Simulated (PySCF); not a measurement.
Order these species by their calculated properties.

All species are isolated and taken at one optimised geometry, non-relativistic unless stated; the electronic structure was computed with PySCF and density fitting.

The conformers computed, where there is a choice (atom-mapped SMILES and torsion angles):
- `[CH3:1][C@@H:2]([SH:3])[C@@H:4]1[CH2:5][C@@H:6]1[C:7]#[N:8]`: C1–C2–C4–C5 155°, H–S3–C2–C1 -60°
- `[CH3:1][CH:2]([CH3:3])[c:4]1[cH:5][cH:6][s:7][n:8]1`: C1–C2–C4–C5 -61°
- `[CH3:1][C:2]#[C:3]/[CH:4]=[CH:5]\[O:6][SiH3:7]`: C4–C5–O6–Si7 -1°
- `[F:1][C:2]([F:3])([F:4])[O:5][C@@H:6]1[CH2:7][CH2:8][O:9]1`: F1–C2–O5–C6 -65°, C2–O5–C6–C7 177°
- `[CH3:1]/[C:2]([C:3]#[N:4])=[C:5](\[C:6]#[N:7])[CH2:8][F:9]`: C2–C5–C8–F9 117°

Question: Rank by HOMO energy, highest first (PBE0/def2-SVPD at GFN2-xTB geometries).
A. `c1(ccsn1)C(C)C`
B. `C[C@@H](S)[C@@H]1C[C@@H]1C#N`
C. `CC#C/C=C\O[SiH3]`
D. `FC(F)(F)O[C@@H]1CCO1`
E. `C/C(C#N)=C(\C#N)CF`

Answer: C (-6.29 eV), B (-7.07 eV), A (-7.29 eV), D (-8.49 eV), E (-8.70 eV).

Q: Give the two extremes of that set in hartree.

A: `C/C(C#N)=C(\C#N)CF`: -0.320 Eh; `CC#C/C=C\O[SiH3]`: -0.231 Eh.

Question: Rank by HOMO–LUMO gap, highest first (PBE0/def2-SVPD at GFN2-xTB geometries).
A. `C/C(C#N)=C(\C#N)CF`
B. `CC(C)C1=NSC=C1`
C. `C[C@@H](S)[C@@H]1C[C@@H]1C#N`
D. `FC(F)(F)O[C@@H]1CCO1`
E. `CC#C/C=C\O[SiH3]`

Answer: D (9.06 eV), C (7.11 eV), B (6.50 eV), E (5.91 eV), A (5.66 eV).

Question: Rank by dipole moment, highest first (PBE0/def2-SVPD at GFN2-xTB geometries).
A. `CC#C/C=C\O[SiH3]`
B. `C/C(C#N)=C(\C#N)CF`
C. `C[C@@H](S)[C@@H]1C[C@@H]1C#N`
D. `FC(F)(F)O[C@H]1OCC1`
E. `CC(C)c1ccsn1`

Answer: D (3.94 D), C (2.79 D), E (2.24 D), B (2.08 D), A (1.12 D).

Q: By how much do the two ends of that ranking differ?

A: By 2.82 D, between `FC(F)(F)O[C@@H]1CCO1` and `CC#C/C=C\O[SiH3]`.

Question: Rank by lowest triplet excitation (Tamm–Dancoff), highest first (TDA PBE0/def2-SVPD at GFN2-xTB geometries).
A. `C/C(C#N)=C(\C#N)CF`
B. `CC(C)c1ccsn1`
C. `[C@H](C)(S)[C@H]1[C@@H](C#N)C1`
D. `FC(F)(F)O[C@@H]1CCO1`
E. `CC#C/C=C\O[SiH3]`

Answer: D (7.49 eV), C (5.03 eV), B (4.15 eV), E (3.36 eV), A (3.09 eV).

Question: Rank by electronic spatial extent ⟨r²⟩ about the centre of nuclear charge, highest first (PBE0/def2-SVPD at GFN2-xTB geometries).
A. `C[C@@H](S)[C@@H]1C[C@@H]1C#N`
B. `CC#C/C=C\O[SiH3]`
C. `CC(C)c1ccsn1`
D. `FC(F)(F)O[C@@H]1CCO1`
E. `N#C/C(CF)=C(\C)C#N`

Answer: A (1287 bohr²), E (1246 bohr²), C (1226 bohr²), D (1176 bohr²), B (1148 bohr²).

Q: Give the two extremes of that set in Å².

A: `CC#C/C=C\O[SiH3]`: 322 Å²; `C[C@@H](S)[C@@H]1C[C@@H]1C#N`: 360 Å².

Question: Rank by lowest singlet excitation, lowest first (TDDFT PBE0/def2-SVPD at GFN2-xTB geometries).
A. `C/C(C#N)=C(\C#N)CF`
B. `C1[C@@H]([C@H](S)C)[C@H]1C#N`
C. `FC(F)(F)O[C@@H]1CCO1`
D. `CC(C)c1ccsn1`
E. `CC#C/C=C\O[SiH3]`

Answer: E (5.25 eV), A (5.36 eV), B (5.52 eV), D (5.68 eV), C (7.79 eV).

Cost: 5 timed runs behind this (TDDFT PBE0/def2-SVPD; inputs of 14 to 17 atoms) took 41 to 71 s of wall time each (median 48 s), on one thread of various Arm Neoverse and Intel Xeon processors (where recorded). Some hosts were shared with other jobs, which can slow a run.
